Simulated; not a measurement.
The numbers below are computed, except where a source is named.
Q: These are the eigenvalues of the occupied orbitals of an atom or ion with whole-number occupations (hartree). Level of theory: Dirac Kohn-Sham, Wu-Cohen GGA, spin-unpolarised, spherical densities, finite nucleus; Fermi nuclear charge, rms radius of each element as measured or else 0.836 A^(1/3) + 0.57 fm (a radial shooting solver on a logarithmic mesh with Libxc functionals).

1s1/2: -4841.914
2s1/2: -924.9592
2p1/2: -894.9405
2p3/2: -711.3384
3s1/2: -239.2661
3p1/2: -225.2754
3p3/2: -182.3887
3d3/2: -160.1467
3d5/2: -151.7193
4s1/2: -64.62046
4p1/2: -58.15396
4p3/2: -46.67030
4d3/2: -36.37531
4d5/2: -34.30373
4f5/2: -20.74754
4f7/2: -20.18361
5s1/2: -16.54751
5p1/2: -13.91886
5p3/2: -11.00503
5d3/2: -7.12044
5d5/2: -6.67898
6s1/2: -4.12021
6p1/2: -3.27277
6p3/2: -2.69389
5f5/2: -2.40532
6f5/2: -0.74424

Which element is it, and in what charge state? The configuration may be excited. Open shells, if any, fill j = l - 1/2 first.

A: Z = 97, berkelium, charge +4: Bk4+ in [Rn] 5f5 6f2. The list shows which subshells hold electrons but not how many an open one holds; the 1s level, -4841.9 hartree, gives Z - s = 98.4 by -(Z - s)^2/2, which with screening and relativity narrows Z to a few neighbours, and the depths of the outer levels then fix element, charge and occupations together.

Cost: the run behind this took 0.28 s of wall time on one thread (processor not recorded).
